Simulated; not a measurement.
# Cost against result

Saddle point of C₂H₉ClSi, closed shell (C₂H₈Si (CC[SiH3]) + HCl → SiH₃Cl ([SiH3][Cl]) + C₂H₆ (CC); bonds formed: Si1–Cl8, C2–H7; bonds broken: Si1–C2, H7–Cl8), PBE0-D4/def2-TZVP structure:

```xyz
13
angstrom
Si -0.6592 0.2063 1.2936
C 0.7845 0.1018 -0.2842
C 0.2062 -0.9134 -1.2519
H -0.2464 0.9594 2.4892
H -2.0565 0.1096 0.8420
H -0.2683 -1.2126 1.5825
H 0.0864 1.1144 -0.0250
Cl -0.8773 2.5685 0.2658
H 1.3397 0.8795 -0.8292
H 1.5044 -0.2993 0.4323
H -0.2748 -1.7434 -0.7304
H -0.5330 -0.4417 -1.9018
H 0.9945 -1.3290 -1.8830
```

Barriers are electronic and count from the start structure reached by relaxing down the imaginary mode.

Basis: as named in each row; cores frozen in the correlated methods. B3LYP uses VWN-RPA correlation. Extrapolation: Hartree–Fock as exp(−7.88 √X), correlation as X^−2.97.

Times are rough, for one single point on 8 threads of a shared host (Intel Xeon 6975P-C).

The estimate by CCSD(T) at an estimated basis limit (MP2 extrapolated from triple and quadruple zeta, plus CCSD(T) − MP2 in triple zeta) is 1.772 eV.

```csv
method,basis,time (s),barrier (eV),method less estimate
HF,STO-3G,under 1,3.614,1.842
PBE-D4,STO-3G,under 1,2.325,0.553
SPW92,def2-SVP,under 1,1.307,-0.465
B3LYP-D4,6-31G,under 1,1.886,0.114
PBE-D4,def2-SVP,under 1,1.577,-0.194
PBE0-D4,def2-SVP,under 1,1.714,-0.058
SPW92,def2-TZVPP,under 1,1.219,-0.553
PBE-D4,def2-TZVPP,under 1,1.480,-0.292
BLYP-D4,def2-TZVPP,under 1,1.669,-0.103
PBE0-D4,def2-TZVPP,1,1.604,-0.167
B3LYP-D4,def2-TZVPP,1,1.758,-0.014
wB97M-V,def2-SVP,1,1.844,0.073
BHLYP-D4,def2-TZVPP,1,1.903,0.132
r2SCAN-D4,def2-TZVPP,1,1.558,-0.213
CCSD(T),def2-SVP,1,2.216,0.444
CAM-B3LYP-D4,def2-TZVPP,1,1.828,0.056
r2SCAN0-D4,def2-TZVPP,2,1.647,-0.125
B2PLYP,def2-TZVPP,2,1.824,0.052
PBE-QIDH,def2-TZVPP,2,1.715,-0.057
RPA on PBE,def2-TZVPP,2,1.916,0.144
wB97X-V,def2-TZVPP,2,1.796,0.024
wB97M-V,def2-TZVPP,2,1.736,-0.036
B97M-V,def2-TZVPP,3,1.776,0.004
MP2,def2-QZVPP,9,1.702,-0.070
CCSD(T),def2-TZVPP,23,1.876,0.104
```

All methods are single points on the PBE0-D4 structures.

No T1 diagnostic of these runs exceeds 0.011.

Labels in which every atom is bracketed show which atoms are joined, not bond orders.
